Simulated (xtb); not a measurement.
Here is a job for xtb.
```
$ xtb mol.xyz --gfn 2 --json

# file mol.xyz
9

C      0.52973863    -1.70013647    -0.36404580
C     -0.87775011    -1.54351414    -0.38824634
C     -1.30856073    -0.28529626    -0.12047485
Se     0.09460885     0.88180436     0.20451478
C      1.21718690    -0.56635604    -0.07704684
H      1.01092001    -2.64397673    -0.55819727
H     -1.54771727    -2.35925706    -0.60219080
H     -2.32838464     0.05352367    -0.08677554
H      2.28479299    -0.45982084    -0.00745600
```

**Question.** What does this run give for the HOMO-LUMO gap, partial charges in atom order, dipole moment, total energy?

**Answer.** 
```yaml
HOMO-LUMO gap: 3.74 eV
partial_charges_in_atom_order: C1 -0.04, C2 -0.04, C3 -0.03, Se4 -0.03, C5 -0.03, H6 0.04, H7 0.04, H8 0.05, H9 0.05
dipole_moment: 0.94 D
total_energy: -13.735070 Ha
```
